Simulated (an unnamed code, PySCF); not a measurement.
This PySCF input computes a CAM-B3LYP/def2-TZVPD energy:

```python
from pyscf import gto, scf, dft

mol = gto.M(
    atom='''
    C    -1.93318459    0.08848461    0.32233726
    C    -0.76334437    0.37195778   -0.61313709
    C     0.56168897   -0.02813652   -0.08975367
    O     0.75289409   -0.55974104    1.06182669
    O     1.59172273    0.16339611   -0.82113617
    H    -1.84989120    0.63917299    1.26220033
    H    -2.04607749   -0.97877786    0.52578920
    H    -2.85711729    0.41623140   -0.14987852
    H    -0.87211265   -0.13255339   -1.57997949
    H    -0.67990801    1.43637429   -0.86206586
    H     2.43006487   -0.12443926   -0.40721048
    H    -0.07285287   -0.67908413    1.56894175
    ''',
    basis='def2-tzvpd',
    charge=1,
    spin=0,
    verbose=4,
)

mf = dft.RKS(mol, xc='camb3lyp').density_fit(auxbasis='def2-universal-jkfit')
mf.grids.level = 3
mf.conv_tol = 1e-9
mf.max_cycle = 100
mf.max_memory = 1500
mf.kernel()
if not mf.converged:
    mf = mf.newton()
    mf.kernel(mf.make_rdm1())
mf.analyze()
```

Write an input for the same energy in the unnamed code and say what it gives.


Unnamed-code input:
```yaml
crystal:
  periodic: [false, false, false]
  atoms:
    - {symbol: C, position_ang: [-1.93318459, 0.08848461, 0.32233726]}
    - {symbol: C, position_ang: [-0.76334437, 0.37195778, -0.61313709]}
    - {symbol: C, position_ang: [0.56168897, -0.02813652, -0.08975367]}
    - {symbol: O, position_ang: [0.75289409, -0.55974104, 1.06182669]}
    - {symbol: O, position_ang: [1.59172273, 0.16339611, -0.82113617]}
    - {symbol: H, position_ang: [-1.84989120, 0.63917299, 1.26220033]}
    - {symbol: H, position_ang: [-2.04607749, -0.97877786, 0.52578920]}
    - {symbol: H, position_ang: [-2.85711729, 0.41623140, -0.14987852]}
    - {symbol: H, position_ang: [-0.87211265, -0.13255339, -1.57997949]}
    - {symbol: H, position_ang: [-0.67990801, 1.43637429, -0.86206586]}
    - {symbol: H, position_ang: [2.43006487, -0.12443926, -0.40721048]}
    - {symbol: H, position_ang: [-0.07285287, -0.67908413, 1.56894175]}
basis:
  gaussian:
    orbitals: def2-TZVPD
hamiltonian:
  xc: {name: CAM-B3LYP}
total_charge: 1
output: {forces: true}
```
It gives -268.71590 Eh, and PySCF -268.71599 Eh, a difference of 0.09 mEh, from the treatment of integrals and grids.

It need not be the lowest isomer of its formula.
